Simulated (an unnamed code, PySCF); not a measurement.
Gas-phase reaction 3 R1 + R2 → 3 P1 + P2, each structure at its B3LYP-D3(BJ)/def2-TZVP stationary point, reached from a drawn start (curvature not checked).
R1: H2O (SMILES O), charge 0, multiplicity 1.
P1: NH3 (SMILES N), charge 0, multiplicity 1.
R2: B3H6N3 (SMILES B1NBNBN1), charge 0, multiplicity 1.
P2: B3H3O3 (SMILES B1OBOBO1), charge 0, multiplicity 1.

P less R. No zero-point or thermal terms.

Frozen-core correlation throughout.

Codes used: unnamed code; PySCF for the D3/D4 terms. All values are computed, each at the level named.

```csv
level,reaction energy (kcal/mol)
PBE-D4/def2-TZVPP,-14.18
B3LYP-D3(BJ)/def2-TZVPP,-19.25
BHLYP-D4/def2-TZVPP,-22.25
CAM-B3LYP-D3(BJ)/def2-TZVPP,-21.06
wB97M-V/def2-TZVPP,-19.55
B2PLYP-D3(BJ)/def2-TZVPP,-19.93
SCS-MP2/cc-pVTZ,(withheld)
SCS-MP2/cc-pVQZ,(withheld)
CCSD(T)/cc-pVTZ,(withheld)
```

Complete the blanks.


- SCS-MP2/cc-pVTZ, reaction energy (kcal/mol): -23.52
- SCS-MP2/cc-pVQZ, reaction energy (kcal/mol): -20.58
- CCSD(T)/cc-pVTZ, reaction energy (kcal/mol): -22.32
